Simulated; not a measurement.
The nuclear charge of the lawrencium ion Lr+ is varied continuously with 102 electrons held in [Rn] 5f14 7s2. Calculated with a radial shooting solver on a logarithmic mesh with Libxc functionals: Dirac Kohn-Sham, LDA (Slater exchange, Perdew-Wang correlation), spin-unpolarised, spherical densities, point nucleus. By the Hellmann-Feynman theorem dE/dZ = E(electron-nucleus)/Z, the electronic potential at the nucleus.

Z      E (hartree)  E(electron-nucleus)/Z (hartree)   HOMO  e(HOMO) (eV)  <r> HOMO (bohr)
102    -36794.1342                         -963.118  7s1/2        -4.365            3.707
102.2  -36987.1426                         -966.967  7s1/2        -5.702            3.566
102.4  -37180.9222                         -970.832  7s1/2        -7.117            3.444
102.6  -37375.4765                         -974.713  7s1/2        -8.602            3.336
102.8  -37570.8086                         -978.611  7s1/2       -10.154            3.239
103    -37766.9222                         -982.527  7s1/2       -11.768            3.152
103.2  -37963.8206                         -986.461  7s1/2       -13.442            3.072
103.4  -38161.5078                         -990.413  7s1/2       -15.171            3.000
103.6  -38359.9873                         -994.385  7s1/2       -16.955            2.932
103.8  -38559.2631                         -998.376  7s1/2       -18.791            2.870
104    -38759.3391                         -1002.39  7s1/2       -20.678            2.812

The central difference of E at Z = 103 is -982.530 hartree, to compare with the third column; the second derivative is -19.6 hartree.

Cost: 11 timed runs behind this took 0.2 to 0.23 s of wall time each (median 0.21 s), on one thread (processor not recorded).
